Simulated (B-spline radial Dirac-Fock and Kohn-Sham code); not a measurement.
Kohn-Sham estimates against Dirac-Fock for the levels of Cm²⁷⁺

System: the Cm²⁷⁺ ion in the configuration [Xe] 4f14 5d1.

The density-functional columns are spherical, spin-unpolarised Dirac-Kohn-Sham results without Breit or QED terms: −ε is minus the orbital energy of the initial state and ΔSCF the difference of two total energies. The reference in the last column comes from relaxed Dirac-Fock hole states (ΔSCF) with Breit and QED corrections and a finite nucleus. All numbers are from a B-spline atomic structure program, in eV; a selection of levels is shown. For the 1s level of heavy atoms much of the gap between ΔSCF and the reference is the Breit and QED part, -856.5 eV here; for other levels the error of the functional can be larger.

| level | LDA −ε | LDA ΔSCF | Dirac-Fock |
| --- | --- | --- | --- |
| 1s | 128994.5 | 129836.6 | 128979.1 |
| 2s | 25080.8 | 25255.6 | 25279.5 |
| 2p1/2 | 24283.6 | 24510.1 | 24400.7 |
| 2p3/2 | 19548.6 | 19722.4 | 19717.4 |
| 3s | 6946.0 | 7008.2 | 7080.1 |
| 3p1/2 | 6575.3 | 6642.0 | 6682.6 |
| 3p3/2 | 5470.0 | 5527.9 | 5579.9 |
| 3d3/2 | 4878.7 | 4946.6 | 4962.6 |
| 3d5/2 | 4659.5 | 4724.5 | 4747.0 |
| 4s | 2320.8 | 2353.9 | 2403.3 |
| 4p1/2 | 2149.9 | 2183.3 | 2220.6 |
| 4p3/2 | 1851.2 | 1881.9 | 1920.7 |
| 4d3/2 | 1578.2 | 1609.3 | 1630.9 |
| 4d5/2 | 1523.5 | 1553.9 | 1576.1 |
| 4f5/2 | 1164.3 | 1196.1 | 1196.6 |
| 4f7/2 | 1149.2 | 1180.7 | 1182.0 |
| 5s | 1016.1 | 1035.4 | 1041.9 |
| 5p1/2 | 943.4 | 962.4 | 958.6 |
| 5p3/2 | 854.5 | 871.9 | 870.5 |
| 5d | 731.9 | 748.3 | 746.0 |

Values without a named source are computed, but for edge energies of neutral atoms, which are taken from tables.
